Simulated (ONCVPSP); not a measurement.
lead (Pb): ONCV pseudisation with PBE, scalar-relativistic reference atom.

| Property | Result |
| --- | --- |
| Element | lead (Pb) |
| Generator | ONCVPSP 4.0.1 |
| Type | optimised norm-conserving Vanderbilt (ONCV) |
| Functional | PBE |
| Relativity | scalar-relativistic |
| Frozen core | [Xe] 4f14 |
| Valence charge | 14 |
| Reference configuration | 5d10 6s1.75 6p2.25 |
| Partial waves | 6s: rc 1.60 bohr, ncon 4, nbas 7, qcut 4.3 1/bohr, 2 projectors, debl 0.9 Ha; 6p: rc 2.80 bohr, ncon 4, nbas 9, qcut 3.3 1/bohr, 1 projector; 5d: rc 2.10 bohr, ncon 4, nbas 9, qcut 8.2 1/bohr, 1 projector |
| Local potential | polynomial inside 1.05 bohr (lpopt 4, dvloc0 0 Ha) |
| Core correction | Teter function, fcfact 3, rcfact 1.1 |

(1) Is a potential produced?

Answers

(1) No. ONCVPSP 4.0.1 stopped with "optimize: ERROR ps0norm > uunorm, code will stop": the continuity conditions at rc already need more norm inside rc than the all-electron wave has, so norm conservation cannot be met. It happened in the s channel.

Cost: the ONCVPSP run behind this lasted 0.27 s of wall time on one thread (processor not recorded).
